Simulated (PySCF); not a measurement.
## CH6OSiSn

CH6OSiSn is a stannylene (divalent Sn1, bonded to 1 C + 1 O), neutral, singlet. The structure, one conformer, was relaxed in the gas phase by PBE0-D3(BJ)/def2-SVP. No frequency run checks that it is a minimum.

SMILES: [CH3][Sn][O][SiH3]

```xyz
10

Sn    0.815    0.579    1.938
O     0.983    1.255    0.050
Si    0.449    0.887   -1.468
C    -0.572   -1.055    1.425
H     1.180    1.709   -2.480
H    -1.019    1.161   -1.614
H     0.672   -0.559   -1.802
H    -0.823   -1.678    2.297
H    -0.137   -1.697    0.640
H    -1.506   -0.629    1.017
```
Atoms count from 1 in this order.

Shieldings: GIAO PBE0/pcSseg-1, def2-SVP on Sn; none for Sn. Shifts are against computed references at the same level: C TMS (σ 184.4 ppm), H TMS (σ 31.27 ppm), Si TMS (σ 352.0 ppm). Core levels by delta-SCF with SCAN, pcX-2 on the ionised atom and pcseg-1 elsewhere (x2c-SVPall past Kr), spin-free X2C; from the vacuum level, for chosen atoms.

Give the shieldings and core levels atom by atom.


| atoms | bonded to | σ (ppm) | δ (ppm) | core level (eV) |
| --- | --- | --- | --- | --- |
| O2 | 1 Si + 1 Sn | 128.7 | - | 1s 536.52 |
| Si3 | 1 O + 3 H | 397.7 | -45.7 | - |
| C4 | 1 Sn + 3 H | 148.6 | 35.8 | 1s 289.57 |
| H5 H6 H7 | 1 Si | 26.00 | 5.26 | - |
| H8 H9 H10 | 1 C | 30.45 | 0.82 | - |

Values are those of this one static structure, with the three H of a rotating XH3 group averaged; atoms that internal rotation interchanges would show their mean in an NMR spectrum.

By B3LYP/def2-SVPD (TDDFT singlets, Tamm-Dancoff triplets, ionisation by delta-SCF), where does absorption start, and what does vertical ionisation take?

The lowest singlet lies at 2.86 eV (f 0.018), the strongest of the first 6 at 5.04 eV (f 0.080), the lowest triplet at 2.11 eV; vertical ionisation takes 8.67 eV.

Shieldings and excitations lack spin-orbit coupling, which matters at and next to atoms heavier than Zn. Atoms past Kr carry effective core potentials, except in core-level runs.

Cost: 3 timed runs behind this (inputs of 10 atoms) needed 51 s to 2.2 min of wall time each, on one thread of Intel Xeon at 2.5 GHz. Of these: PBE0/pcSseg-1 Sn:def2-SVP NMR shielding, 51 s; TDDFT B3LYP/def2-SVPD, 2.2 min. The times give a sense of scale, and aren't a controlled comparison. The hosts were shared with other jobs, which can slow a run.
